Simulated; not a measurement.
Valence configurations of Md IV (all share [Rn]). All-electron calculation, scalar-relativistic Kohn-Sham, r2SCAN, spin-unpolarised, spherical densities, finite nucleus; meta-GGA in the generalised Kohn-Sham scheme; Fermi nuclear charge, rms radius 5.89 fm (estimated from 0.836 A^(1/3) + 0.57 fm). Program: a radial shooting solver on a logarithmic mesh with Libxc functionals. Energies are relative to 5f12; eigenvalues in eV.

| valence | E (eV) | e(5f) | e(6d) | e(7p) | e(7s) |
|---|---|---|---|---|---|
| 5f12 | 0.000 | -35.854 | - | - | - |
| 5f11.5 7p0.5 | 10.372 | -40.303 | - | -18.236 | - |
| 5f11 7s1 | 14.367 | -43.138 | - | - | -26.555 |
| 5f11 6d1 | 14.509 | -40.972 | -24.907 | - | - |
| 5f11 6d0.5 7p0.5 | 18.302 | -42.891 | -26.262 | -18.575 | - |
| 5f11 7p1 | 22.224 | -44.779 | - | -19.527 | - |
| 5f10.5 7s0.5 7p1 | 31.652 | -48.504 | - | -20.268 | -28.435 |
| 5f10 7s2 | 33.533 | -50.653 | - | - | -28.934 |
| 5f10 7s1 7p1 | 42.375 | -52.286 | - | -20.959 | -29.597 |
| 5f9 7s2 7p1 | 67.873 | -60.010 | - | -22.176 | -31.779 |

NIST lists [Rn] 5f12 as the ground configuration; this level of theory agrees among the configurations tried. The energies are those of spherical spin-averaged densities, not of single terms.

Time and hardware: 10 timed runs behind this took 0.15 to 0.17 s of wall time each (median 0.16 s), on one thread (processor not recorded).
